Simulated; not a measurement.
CH3Cl, charge +1, doublet, geometry from GFN2-xTB (a state made from the parent by changing its charge; the spin is typed, not shown lowest).

The input:
Input:
```yaml
crystal:
  periodic: [false, false, false]
  atoms:
    - {symbol: C, position_ang: [-0.00131604, 0.04523262, -1.08238306]}
    - {symbol: Cl, position_ang: [0.00077875, -0.02676598, 0.64048998]}
    - {symbol: H, position_ang: [-0.03211593, 1.09416315, -1.42147319]}
    - {symbol: H, position_ang: [0.90873300, -0.42897516, -1.48626886]}
    - {symbol: H, position_ang: [-0.88195964, -0.48156210, -1.48628921]}
basis:
  gaussian:
    orbitals: 6-31G*
hamiltonian:
  xc: {name: wB97X}
total_charge: 1
magnetization: {spin_polarized: true, initial_magnetization: 1}
```

Task: What does this run give for the total energy, number of basis functions, <S^2>?

Result: 
| Property | Result |
|---|---|
| total energy | -13596.4107 eV |
| number of basis functions | 40 |
| <S^2> | 0.753 |

Task: Roughly what does it cost on one core?

Result: about 24 core-seconds (a rough figure).
